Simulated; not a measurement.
`[CH3][Sc]([F])[Cl]` + HCl → `[F][Sc]([Cl])[Cl]` + CH₄ at 700 K and 1 bar (ligand exchange at the Sc–C bond).

Isolated molecules relaxed with PBE0-D4/def2-TZVP; ΔE leaves out vibrations. CCSD(T)/CBS adds triple-zeta CCSD(T) − MP2 to the extrapolated MP2 energy (def2 sets, frozen cores). This one scheme is used for every species. For Sc outer-core shells are correlated without core-valence functions, which leaves a few kJ/mol of doubt a bond. Scalar relativity is left out up to krypton.

```
             species  CCSD(T)/CBS energy (Eh)  H − E (kJ/mol)  S (J/(mol·K))
`[CH3][Sc]([F])[Cl]`              -1359.76982           160.8          464.0
                 HCl               -460.38127            38.4          211.8
 `[F][Sc]([Cl])[Cl]`              -1779.77783            60.1          399.5
                 CH₄                -40.46206           145.9          224.0
```

H − E and S are ideal-gas, rigid-rotor, harmonic terms from PBE0-D4/def2-TZVP, for one conformer and one mirror image of each species. 1 Eh = 2625.50 kJ/mol, R = 8.31446 J/(mol·K).

Q: By hand: ΔE, ΔH, ΔS and ΔG.

A: ΔE = (-1779.77783) + (-40.46206) − (-1359.76982) − (-460.38127) = -0.08880 Eh = -233.1 kJ/mol. Δ(H − E) = 60.1 + 145.9 − 160.8 − 38.4 = 6.8, so ΔH = -226.3 kJ/mol. ΔS = 399.5 + 224.0 − 464.0 − 211.8 = -52.3 J/(mol·K). ΔG = -226.3 − 700 × (-52.3)/1000 = -189.7 kJ/mol.

Q: By hand: the equilibrium constant, and the temperature at which ΔG would vanish if ΔH and ΔS stayed fixed.

A: log₁₀ K = −ΔG/(RT ln 10) = 14.2. ΔG = 0 at ΔH/ΔS = 4327 K, far beyond where these terms or the molecules hold.

ΔH outweighs TΔS. A doubt of 5 kJ/mol in ΔE shifts log₁₀ K by 0.4 here. Other conformers and mirror images would add mixing entropy, several J/(mol·K) or more a flexible species. Modes under 60 cm⁻¹, often nearly free rotors, make the harmonic entropy too high. These are equilibria of isolated gas molecules and say nothing of rates. Largest T1 diagnostic: 0.015 (customary marks: 0.02 for closed shells, 0.045 for open ones).

Wall times of runs on species here (2 to 7 atoms): PBE0-D4/def2-TZVP relaxation (4 runs), 0.65 to 23 s each; PBE0-D4/def2-TZVP vibrational analysis (4 runs), 1.5 to 77 s each. They ran on 2 to 4 threads (processor not recorded). The program was a development build.
